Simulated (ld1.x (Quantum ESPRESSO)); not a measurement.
# Pseudopotential generation for Al (Z = 13): TM, PBE, scalar-relativistic.

```
Element                 : aluminium
Generator               : ld1.x (Quantum ESPRESSO) 7.5
Type                    : norm-conserving Troullier–Martins (Kleinman–Bylander form)
Functional              : PBE
Relativity              : scalar-relativistic
Frozen core             : [He]
Valence charge          : 11
Reference configuration : 2s2 2p6 3s1 3p2
Partial waves           : 2s (bound): rc 0.65 bohr; 2p (bound): rc 0.70 bohr
Local potential         : the p channel
Core correction         : none
```

Occupied shells without a wave of their own: 3p, 3s. They enter only through the test configuration that unscreens the potential.

Problem. Does the generator finish with these settings?

Solution. Yes, a potential is produced.

Problem. Estimate the cutoffs (Ry, on a coarse ladder) from which the occupation-weighted sum of valence levels, in a spherical-Bessel basis at the reference potential, stays within 10 and 1 mRy of its value at 400 Ry.

Solution. 300 Ry and over 300 Ry.

Problem. Does the potential have ghost states?

Solution. No extra level below or beside the all-electron valence levels (s, p, d, f tested).

Problem. Tests: 2s2 2p6 3s2 3p1; 2s2 2p6 3s2 3p0; 2s2 2p6 3s1 3p0; 2s2 2p6 3s0 3p0; 2s1 2p6 3s2 3p1; 2s2 2p5 3s2 3p1; 2s2 2p6 3s0 3p3. Which has the largest error in its energy relative to the reference configuration, and how large is it?

Solution. 2s2 2p6 3s0 3p0, with +171 meV (all-electron minus pseudo) on +48.29 eV.

Time and hardware: the calculation behind this needed 0.85 s (wall time) on one thread (processor not recorded).
